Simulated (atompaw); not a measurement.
# PBE PAW (atompaw) dataset for manganese, non-relativistic all-electron reference.

Mn, PAW, made with atompaw 4.2.0.5 (PBE, non-relativistic). Core [Ar], reference 3d5 4s1.5 4p0 (charge +0.5). Waves: 4s (bound); 4s channel at 0.55 Ry; 4p (bound, empty); 4p channel at 3.1 Ry; 3d (bound); 3d channel at -0.05 Ry. Local part: vpsmatchnc scheme with l = 3 at 1 Ry, radius 2.05 bohr. Core correction: smooth core density matched at 2.60 bohr. Augmentation charge: sinc compensation charge, radius 2.55 bohr; PAW radius 2.95 bohr; waves and projectors: bloechl.

All-electron outer shells of the reference configuration (PBE, non-relativistic, ld1.x):

```json
{"shell": "3p", "level (eV)": "-58.19", "outermost node (bohr)": "0.31", "outermost maximum (bohr)": "0.75"}
{"shell": "3d", "level (eV)": "-10.88", "outermost node (bohr)": "–", "outermost maximum (bohr)": "0.76"}
{"shell": "4s", "level (eV)": "-8.27", "outermost node (bohr)": "1.06", "outermost maximum (bohr)": "2.47"}
{"shell": "4p", "level (eV)": "-4.15", "outermost node (bohr)": "1.16", "outermost maximum (bohr)": "3.14"}
```

(1) Is a potential produced?

Answers

(1) No. atompaw 4.2.0.5 stopped with "atompaw: terminating projector 1000": the iteration for the Blöchl projector did not settle.

Time and hardware: the atompaw run behind this lasted 1.1 s of wall time on one thread (processor not recorded).
